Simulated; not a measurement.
`[OH][GaH][F]` + CH₃OH → `C[O][GaH][OH]` + H–F at 600 K and 1 bar (ligand exchange at a Ga–F bond).

Computed with an electronic-structure code on PBE0-D4/def2-TZVP structures; ΔE is electronic, products minus reactants. CCSD(T)/CBS adds triple-zeta CCSD(T) − MP2 to the extrapolated MP2 energy (def2 sets, frozen cores). This one scheme is used for every species. For Ga outer-core shells are correlated without core-valence functions, which leaves a few kJ/mol of doubt a bond. Scalar relativity is left out up to krypton. Each species was taken in one conformer, which may not be the lowest.

```json
{"species": "`[OH][GaH][F]`", "CCSD(T)/CBS energy (Eh)": "-2100.17635", "H − E (kJ/mol)": "96.3", "S (J/(mol·K))": "342.0"}
{"species": "CH₃OH", "CCSD(T)/CBS energy (Eh)": "-115.61712", "H − E (kJ/mol)": "163.6", "S (J/(mol·K))": "277.3"}
{"species": "`C[O][GaH][OH]`", "CCSD(T)/CBS energy (Eh)": "-2115.38867", "H − E (kJ/mol)": "218.1", "S (J/(mol·K))": "416.4"}
{"species": "H–F", "CCSD(T)/CBS energy (Eh)": "-100.39570", "H − E (kJ/mol)": "42.3", "S (J/(mol·K))": "194.0"}
```

H − E and S are ideal-gas, rigid-rotor, harmonic terms from PBE0-D4/def2-TZVP, for one conformer and one mirror image of each species. 1 Eh = 2625.50 kJ/mol, R = 8.31446 J/(mol·K).

Problem. By hand: ΔE, ΔH, ΔS and ΔG.

Solution. ΔE = (-2115.38867) + (-100.39570) − (-2100.17635) − (-115.61712) = 0.00910 Eh = 23.9 kJ/mol. Δ(H − E) = 218.1 + 42.3 − 96.3 − 163.6 = 0.5, so ΔH = 24.4 kJ/mol. ΔS = 416.4 + 194.0 − 342.0 − 277.3 = -8.9 J/(mol·K). ΔG = 24.4 − 600 × (-8.9)/1000 = 29.7 kJ/mol.

Problem. By hand: the equilibrium constant, and the temperature at which ΔG would vanish if ΔH and ΔS stayed fixed.

Solution. log₁₀ K = −ΔG/(RT ln 10) = -2.6. ΔH and −TΔS have one sign here, so there is no such temperature.

The number of gas molecules stays the same, so ΔS is small and ΔH decides. A doubt of 5 kJ/mol in ΔE shifts log₁₀ K by 0.4 here. Other conformers and mirror images would add mixing entropy, several J/(mol·K) or more a flexible species. These are equilibria of isolated gas molecules and say nothing of rates. Largest T1 diagnostic: 0.015 (customary marks: 0.02 for closed shells, 0.045 for open ones).

ΔS is within the doubt of such terms, so its sign, and with it that verdict, could turn.

Wall-clock times of runs on species here (2 to 9 atoms): PBE0-D4/def2-TZVP relaxation (4 runs), 0.76 to 39 s each on 2 threads, plus one NVIDIA H100 GPU for one of the runs; PBE0-D4/def2-TZVP vibrational analysis (4 runs), 1.2 s to 2.4 min each on 2 threads, plus one NVIDIA H100 GPU for one of the runs. The processor was AMD EPYC 7R13 (where recorded). Some hosts and some GPUs were shared, and the program was a development build.
